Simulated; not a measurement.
Consider the formal hydrolysis of the Si–S bond: `C=[C]([AlH2])[SiH2]S` + H₂O → `C=[C]([AlH2])[SiH2]O` + H₂S.

Isolated molecules relaxed with PBE0-D4/def2-TZVP; ΔE leaves out vibrations. CCSD(T)/CBS adds triple-zeta CCSD(T) − MP2 to the extrapolated MP2 energy (def2 sets, frozen cores). This one scheme is used for every species. Functionals use def2-TZVPP. Each species was taken in one conformer, which may not be the lowest. Close contacts that the SMILES don't draw, and that count in the energies: S···Al 2.57 Å in `C=[C]([AlH2])[SiH2]S`.

```csv
level,ΔE (kJ/mol)
BLYP-D4,-13.4
MP2/def2-TZVPP,-11.6
```

**Question.** What does CCSD(T)/CBS give? (An estimate is asked.)

**Answer.** The calculation gave: -11.4 kJ/mol. The listed levels differ from it by -2.0, -0.2 kJ/mol.

Largest T1 diagnostic among the species: 0.012.

From PBE to PBE0 (25 % exact exchange), in def2-TZVPP and without D4, ΔE moves by −4.4 kJ/mol. The D4 term adds +10.5 kJ/mol with B3LYP and +5.5 kJ/mol with PBE0; it sums over pairs of atoms, weighted by their polarisabilities, and B3LYP, whose exchange is more repulsive, gets the larger term. In def2-TZVPP, CCSD(T) changes the Hartree–Fock value by +36.8 kJ/mol (the triples alone add +6.9 kJ/mol) and MP2 changes it by +40.9 kJ/mol.

B3LYP here is the variant with VWN-RPA as its local correlation; programs differ in this.

CCSD(T)/CBS has its own doubt, a few kJ/mol and more with outer-core shells, so smaller differences from it don't rank the levels.

Wall-clock times of runs on species here (3 to 12 atoms): BLYP-D4/def2-TZVPP single point (4 runs), 0.2 to 2.5 s each; PBE0-D4/def2-TZVPP single point (4 runs), 0.2 to 3.6 s each; CCSD(T)/def2-TZVPP single point (4 runs), 0.3 s to 2.7 min each; PBE0-D4/def2-TZVP vibrational analysis (4 runs), 0.8 s to 3.7 min each. They ran on 2 to 4 threads of Arm Neoverse V2 (where recorded). Some hosts were shared with other jobs. The program was a development build.
